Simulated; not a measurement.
## Nudged elastic band run: B₁₆CN₁₆O

input.yaml

```yaml
crystal:
  lattice:
    - [10.04, 0.0, 0.0]
    - [-5.02, 8.694895, 0.0]
    - [0.0, 0.0, 11.0]
  atoms:
    - { symbol: B, position: [1.651e-05, 0.00034051, 0.0805174] }
    - { symbol: "N", position: [0.16667913, 0.08370059, 0.08062011] }
    - { symbol: B, position: [7.17e-06, 0.25038924, 0.0807894] }
    - { symbol: "N", position: [0.16667312, 0.33370025, 0.08076618] }
    - { symbol: B, position: [-8.09e-06, 0.50038308, 0.08073573] }
    - { symbol: "N", position: [0.1666725, 0.58370072, 0.08079154] }
    - { symbol: B, position: [-3.39e-06, 0.75034773, 0.08053721] }
    - { symbol: "N", position: [0.16667328, 0.83369865, 0.08067027] }
    - { symbol: B, position: [0.25000523, 0.00034901, 0.08068089] }
    - { symbol: "N", position: [0.41667548, 0.08369784, 0.08075363] }
    - { symbol: B, position: [0.25000858, 0.25036077, 0.08068702] }
    - { symbol: "N", position: [0.41667298, 0.33369453, 0.08064251] }
    - { symbol: B, position: [0.24998206, 0.50036597, 0.08079385] }
    - { symbol: "N", position: [0.41667596, 0.58370027, 0.08080324] }
    - { symbol: B, position: [0.24998243, 0.75036406, 0.08079025] }
    - { symbol: "N", position: [0.41667522, 0.83369978, 0.08086095] }
    - { symbol: B, position: [0.49999904, 0.00037287, 0.0808318] }
    - { symbol: "N", position: [0.66667361, 0.08369825, 0.08086486] }
    - { symbol: B, position: [0.50002223, 0.25036506, 0.08069608] }
    - { symbol: "N", position: [0.66667468, 0.33370043, 0.08069568] }
    - { symbol: B, position: [0.50002864, 0.50035587, 0.08055123] }
    - { symbol: "N", position: [0.6666646, 0.58368929, 0.08026913] }
    - { symbol: B, position: [0.49997559, 0.75035919, 0.08081354] }
    - { symbol: "N", position: [0.66668384, 0.83369012, 0.0809334] }
    - { symbol: B, position: [0.75001644, 0.00039854, 0.08080722] }
    - { symbol: "N", position: [0.91667327, 0.08369744, 0.08078565] }
    - { symbol: B, position: [0.75001059, 0.25038989, 0.08079879] }
    - { symbol: "N", position: [0.91667261, 0.33370087, 0.08079618] }
    - { symbol: B, position: [0.75003097, 0.50037758, 0.08056602] }
    - { symbol: "N", position: [0.91667379, 0.58369976, 0.0805266] }
    - { symbol: B, position: [0.75006362, 0.75032206, 0.080491] }
    - { symbol: "N", position: [0.91668633, 0.83370984, 0.080192] }
    - { symbol: C, position: [0.74126052, 0.76063484, 0.41540084] }
    - { symbol: O, position: [0.68131945, 0.81151488, 0.4698128] }
basis:
  ecutwfc: 420.0
kpoints:
  mp_grid: { grid: [1, 1, 1] }
hamiltonian:
  xc: pbe
scf:
  occupations: { method: gaussian, width: 0.05 }
  lower_state_search: "off"
neb:
  images: 5
  f_tol: 0.03
  initial_path: linear
  max_iterations: 80
  spring: 1.0
  final_atoms:
    - { symbol: B, position: [1.644e-05, 0.00039854, 0.08080722] }
    - { symbol: "N", position: [0.16667327, 0.08369744, 0.08078565] }
    - { symbol: B, position: [1.059e-05, 0.25038989, 0.08079879] }
    - { symbol: "N", position: [0.16667261, 0.33370087, 0.08079618] }
    - { symbol: B, position: [3.097e-05, 0.50037758, 0.08056602] }
    - { symbol: "N", position: [0.16667379, 0.58369976, 0.0805266] }
    - { symbol: B, position: [6.362e-05, 0.75032206, 0.080491] }
    - { symbol: "N", position: [0.16668633, 0.83370984, 0.080192] }
    - { symbol: B, position: [0.25001651, 0.00034051, 0.0805174] }
    - { symbol: "N", position: [0.41667913, 0.08370059, 0.08062011] }
    - { symbol: B, position: [0.25000717, 0.25038924, 0.0807894] }
    - { symbol: "N", position: [0.41667312, 0.33370025, 0.08076618] }
    - { symbol: B, position: [0.24999191, 0.50038308, 0.08073573] }
    - { symbol: "N", position: [0.4166725, 0.58370072, 0.08079154] }
    - { symbol: B, position: [0.24999661, 0.75034773, 0.08053721] }
    - { symbol: "N", position: [0.41667328, 0.83369865, 0.08067027] }
    - { symbol: B, position: [0.50000523, 0.00034901, 0.08068089] }
    - { symbol: "N", position: [0.66667548, 0.08369784, 0.08075363] }
    - { symbol: B, position: [0.50000858, 0.25036077, 0.08068702] }
    - { symbol: "N", position: [0.66667298, 0.33369453, 0.08064251] }
    - { symbol: B, position: [0.49998206, 0.50036597, 0.08079385] }
    - { symbol: "N", position: [0.66667596, 0.58370027, 0.08080324] }
    - { symbol: B, position: [0.49998243, 0.75036406, 0.08079025] }
    - { symbol: "N", position: [0.66667522, 0.83369978, 0.08086095] }
    - { symbol: B, position: [0.74999904, 0.00037287, 0.0808318] }
    - { symbol: "N", position: [0.91667361, 0.08369825, 0.08086486] }
    - { symbol: B, position: [0.75002223, 0.25036506, 0.08069608] }
    - { symbol: "N", position: [0.91667468, 0.33370043, 0.08069568] }
    - { symbol: B, position: [0.75002864, 0.50035587, 0.08055123] }
    - { symbol: "N", position: [0.9166646, 0.58368929, 0.08026913] }
    - { symbol: B, position: [0.74997559, 0.75035919, 0.08081354] }
    - { symbol: "N", position: [0.91668384, 0.83369012, 0.0809334] }
    - { symbol: C, position: [0.99126052, 0.76063484, 0.41540084] }
    - { symbol: O, position: [0.93131945, 0.81151488, 0.4698128] }
  order_check: true
```

Launched with:

```bash
$ dft run input.yaml --threads 2 --pin off --max-ram 5120MiB --backend cpu --events-out ev --progress --plain --runs-dir out
```

Output, in part (warnings, iteration lines):

```
NEB end point (image 0): max|allowed force component| = 7.867e-3 eV/Å (the criterion of neb.relax_end_points is 1.000e-2)
NEB end point (image 6): max|allowed force component| = 7.867e-3 eV/Å (the criterion of neb.relax_end_points is 1.000e-2)
NEB iter   1: max|band force component| = 1.685e-2 eV/Å  barrier→ = 0.0006 eV  barrier← = 0.0006 eV  CI = image 2  CI's point: of a kind that is not told: the force calls were inconclusive, a negative curvature could not be distinguished from the path's own, the only one lies far off the path, or fixed occupations may fill a level only in part  Δτ_max = 0.0000 Å  (371 SCF iters)
```

The run converged. The top lies less than 8 meV above the higher end, about what the thresholds resolve: the motion is nearly free. By the program's own check the climbing image is of a kind that is not told: the force calls were inconclusive, a negative curvature could not be distinguished from the path's own, the only one lies far off the path, or fixed occupations may fill a level only in part (lowest curvatures found: -0.00 and 0.02 eV/Å²). Limits of this set-up: coarse k mesh, slab without dipole correction, no dispersion correction for a molecule that may bind weakly, a typed lattice constant that wasn't relaxed here.

Final band:

```json
{"image": "0", "path coordinate (Å)": "0.00", "energy (eV)": "0.000"}
{"image": "1", "path coordinate (Å)": "0.57", "energy (eV)": "0.001"}
{"image": "2", "path coordinate (Å)": "1.15", "energy (eV)": "0.001"}
{"image": "3", "path coordinate (Å)": "1.72", "energy (eV)": "0.000"}
{"image": "4", "path coordinate (Å)": "2.30", "energy (eV)": "0.000"}
{"image": "5", "path coordinate (Å)": "2.87", "energy (eV)": "0.000"}
{"image": "6", "path coordinate (Å)": "3.44", "energy (eV)": "0.000"}
```

Time of the run: 3.2 min on 2 threads of Arm Neoverse V2 (shared host), peak memory 1.4 GiB.
